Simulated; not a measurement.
Reactions of AlH3O2Se, SMILES `[OH][Al]([OH])[SeH]`.

Computed with an electronic-structure code on PBE0-D4/def2-TZVP structures; ΔE is electronic, products minus reactants. CBS: MP2 limit from def2 TZ/QZ plus the TZ coupled-cluster correction, frozen cores. This one scheme is used for every species. For Se outer-core shells are correlated without core-valence functions, which leaves a few kJ/mol of doubt a bond. Scalar relativity is left out up to krypton. One conformer a species, not always the lowest.

Q: Order these by ΔE at CCSD(T)/CBS, lowest first. (Best estimate.)
A. `[OH][Al]([OH])[SeH]` + trifluoromethane → `FC(F)(F)[SeH]` + `[OH][AlH][OH]`
B. `[OH][Al]([OH])[SeH]` + CH₄ → `[CH3][Al]([OH])[OH]` + H₂Se
C. `[OH][Al]([OH])[SeH]` + `[SiH3]S` → `S[SiH2][SeH]` + `[OH][AlH][OH]`
D. `[OH][Al]([OH])[SeH]` + `CSC` → `CSC[SeH]` + `[OH][AlH][OH]`

A: C (+49.9 kJ/mol), B (+118.1 kJ/mol), D (+156.8 kJ/mol), A (+182.8 kJ/mol).

Largest T1 diagnostic: 0.012, for `[OH][AlH][OH]`.

Wall times of runs on species here: PBE0-D4/def2-TZVP vibrational analysis (10 runs), 1.7 s to 1.9 min each. They ran on 2 to 4 threads of various AMD EPYC, Arm Neoverse and Intel Xeon processors (where recorded). Some shared hosts; development build.
